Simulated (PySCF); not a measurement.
A single-point calculation

[Er(COT)2]− (singlet in the valence; each metal's 4f electrons, 11 of them, lie in its core potential, out of spins and levels). PySCF 2.14.0, RKS wB97X, Er lcecp-1-SVP with ECP57, C def2-SVP, H def2-SVP; non-relativistic Hamiltonian with scalar-relativistic core potentials where named; density fitting; no spin-orbit coupling. Purpose: level wB97X.

```python
mol = gto.M(atom='''
Er     0.00000    -0.00000     0.00000
C      1.78882     0.48025     1.91027
C      0.92530     1.60447     1.91027
C     -0.48025     1.78882     1.91027
C     -1.60447     0.92530     1.91027
C     -1.78882    -0.48025     1.91027
C     -0.92530    -1.60447     1.91027
C      0.48025    -1.78882     1.91027
C      1.60447    -0.92530     1.91027
H      2.84171     0.76286     1.79767
H      1.46997     2.54881     1.79767
H     -0.76286     2.84171     1.79767
H     -2.54881     1.46997     1.79767
H     -2.84171    -0.76286     1.79767
H     -1.46997    -2.54881     1.79767
H      0.76286    -2.84171     1.79767
H      2.54881    -1.46997     1.79767
C      1.78882    -0.48025    -1.91027
C      0.92530    -1.60447    -1.91027
C     -0.48025    -1.78882    -1.91027
C     -1.60447    -0.92530    -1.91027
C     -1.78882     0.48025    -1.91027
C     -0.92530     1.60447    -1.91027
C      0.48025     1.78882    -1.91027
C      1.60447     0.92530    -1.91027
H      2.84171    -0.76286    -1.79767
H      1.46997    -2.54881    -1.79767
H     -0.76286    -2.84171    -1.79767
H     -2.54881    -1.46997    -1.79767
H     -2.84171     0.76286    -1.79767
H     -1.46997     2.54881    -1.79767
H      0.76286     2.84171    -1.79767
H      2.54881     1.46997    -1.79767''',
    basis={'Er': 'lcecp-1-SVP', 'C': 'def2-SVP', 'H': 'def2-SVP'},
    ecp={'Er': 'lcecp-1-SVP'},
    charge=-1, spin=0)
mf = dft.RKS(mol, xc='WB97X')
mf.grids.atom_grid = (75, 302)  # f atoms: unpruned, at least (60, 302)
mf = mf.density_fit()  # fitting sets: Er AutoAux, C def2-universal-JKFIT, H def2-universal-JKFIT
mf.conv_tol = 1e-08; mf.max_cycle = 55
mf.kernel(dm0)  # dm0: converged density of the relaxed state
mf.nuc_grad_method().kernel()
```

Run from Python with OMP_NUM_THREADS=8; the lines above give its settings. Where DIIS fails, smearing, a level shift and second-order steps follow.
It took 72 s on 8 threads of Arm Neoverse V1, with other jobs on the host, from an already converged density.

(1) Where do the frontier levels lie, over both spins?

(2) What are the Mulliken charges and spins?

(3) What forces act on the atoms (eV/Å)?

The geometry was relaxed with r2SCAN (Er lcecp-1-SVP with ECP57, C def2-SVP, H def2-SVP).

An lcecp potential fixes the number of 4f electrons, so in runs with it no electron can move into or out of that shell.

## Answers

(1) HOMO -2.67 eV, LUMO 5.31 eV. The 4f levels lie in the core potential and are missing.

(2) 
```
atom  charge (e)  spin (e)
 Er1       0.418     0.000
  C2      -0.085     0.000
  C3      -0.085     0.000
  C4      -0.085     0.000
  C5      -0.085     0.000
  C6      -0.085     0.000
  C7      -0.085     0.000
  C8      -0.085     0.000
  C9      -0.085     0.000
 H10      -0.003     0.000
 H11      -0.003     0.000
 H12      -0.003     0.000
 H13      -0.003     0.000
 H14      -0.003     0.000
 H15      -0.003     0.000
 H16      -0.003     0.000
 H17      -0.003     0.000
 C18      -0.085     0.000
 C19      -0.085     0.000
 C20      -0.085     0.000
 C21      -0.085     0.000
 C22      -0.085     0.000
 C23      -0.085     0.000
 C24      -0.085     0.000
 C25      -0.085     0.000
 H26      -0.003     0.000
 H27      -0.003     0.000
 H28      -0.003     0.000
 H29      -0.003     0.000
 H30      -0.003     0.000
 H31      -0.003     0.000
 H32      -0.003     0.000
 H33      -0.003     0.000
```
The spin of the 4f electrons in the core isn't counted.

(3) 
```
Er   0.00  0.00  0.00
C   -0.13 -0.03  0.02
C   -0.07 -0.12  0.01
C    0.03 -0.13  0.02
C    0.12 -0.07  0.01
C    0.13  0.03  0.02
C    0.07  0.12  0.01
C   -0.03  0.13  0.02
C   -0.12  0.07  0.01
H   -0.03 -0.01  0.01
H   -0.02 -0.02  0.01
H    0.01 -0.03  0.01
H    0.02 -0.02  0.01
H    0.03  0.01  0.01
H    0.02  0.02  0.01
H   -0.01  0.03  0.01
H   -0.02  0.02  0.01
C   -0.13  0.03 -0.02
C   -0.07  0.12 -0.01
C    0.03  0.13 -0.02
C    0.12  0.07 -0.01
C    0.13 -0.03 -0.02
C    0.07 -0.12 -0.01
C   -0.03 -0.13 -0.02
C   -0.12 -0.07 -0.01
H   -0.03  0.01 -0.01
H   -0.02  0.02 -0.01
H    0.01  0.03 -0.01
H    0.02  0.02 -0.01
H    0.03 -0.01 -0.01
H    0.02 -0.02 -0.01
H   -0.01 -0.03 -0.01
H   -0.02 -0.02 -0.01
```
Forces carry noise of the integration grid, about 0.01 to 0.03 eV/Å.
